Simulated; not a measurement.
`N[Si](O)(Cl)Cl` + `C#CCO` → `N[SiH](O)Cl` + `C#CC(O)Cl`  (formal exchange of groups at the Si–Cl bond)

Isolated molecules relaxed with PBE0-D4/def2-TZVP; ΔE leaves out vibrations. CBS: MP2 limit from def2 TZ/QZ plus the TZ coupled-cluster correction, frozen cores. This one scheme is used for every species. One conformer a species, not always the lowest.

`N[Si](O)(Cl)Cl`:

```xyz
8

N     0.485    0.734    0.859
Si   -0.309   -0.087   -0.390
O    -0.104   -1.694   -0.266
Cl   -2.334    0.141   -0.441
Cl    0.458    0.668   -2.126
H     0.240    0.544    1.819
H     0.762    1.693    0.727
H     0.803   -1.998   -0.183
```

`C#CCO`:

```xyz
8

C    -0.181   -0.526   -1.787
C    -0.087   -0.013   -0.706
C     0.057    0.575    0.620
O    -0.217   -0.330    1.667
H    -0.276   -0.975   -2.748
H     1.066    1.001    0.711
H    -0.651    1.399    0.735
H     0.290   -1.131    1.508
```

`N[SiH](O)Cl`:

Z-matrix (Å, degrees):
```
Si
O 1 1.631
Cl 1 2.058 2 112.6
N 1 1.700 2 111.2 3 116.8
H 1 1.474 2 103.8 3 -116.0
H 2 0.960 1 116.7 3 -67.6
H 4 1.006 1 120.7 2 -147.4
H 4 1.007 1 121.4 2 60.6
```

`C#CC(O)Cl`:

Cartesian coordinates in Å:
```
C 0.579 0.882 -1.570
C 0.306 0.438 -0.490
C -0.072 -0.100 0.805
O -1.343 -0.620 0.838
Cl 1.174 -1.340 1.286
H 0.831 1.277 -2.526
H -0.013 0.659 1.583
H -1.463 -1.195 0.074
```

| species | CCSD(T)/CBS(def2) energy (Eh) |
| --- | --- |
| `N[Si](O)(Cl)Cl` | -1340.52171 |
| `C#CCO` | -191.65368 |
| `N[SiH](O)Cl` | -881.28474 |
| `C#CC(O)Cl` | -650.83158 |

Task: Work out ΔE.

Result: ΔE = (-881.28474) + (-650.83158) − (-1340.52171) − (-191.65368) = 0.05907 Eh = +155.1 kJ/mol.

Largest T1 diagnostic among the species: 0.012.

In def2-TZVPP, CCSD(T) changes the Hartree–Fock value by −11.4 kJ/mol (the triples alone add −3.4 kJ/mol) and MP2 changes it by −8.0 kJ/mol. From PBE to PBE0 (25 % exact exchange), in def2-TZVPP and without D4, ΔE moves by +10.0 kJ/mol. The D4 term adds +3.2 kJ/mol with B3LYP and +1.7 kJ/mol with PBE0; it sums over pairs of atoms, weighted by their polarisabilities, and B3LYP, whose exchange is more repulsive, gets the larger term.

B3LYP here is the variant with VWN-RPA as its local correlation; programs differ in this.

Wall-clock times of runs on species here (8 atoms): PBE0-D4/def2-TZVPP single point (4 runs), 1.2 to 4.6 s each on 2 to 4 threads; PBE0-D4/def2-TZVP relaxation (4 runs), 11 to 52 s each on 2 to 4 threads, plus one NVIDIA H100 GPU for one of the runs; CCSD(T)/def2-TZVPP single point (4 runs), 9.5 s to 1.7 min each on 2 to 4 threads, plus one NVIDIA H100 GPU for one of the runs; PBE0-D4/def2-TZVP vibrational analysis (3 runs), 42 s to 2.2 min each on 2 to 4 threads. They ran on various AMD EPYC and Arm Neoverse processors (where recorded). Some hosts and some GPUs were shared, and the program was a development build.
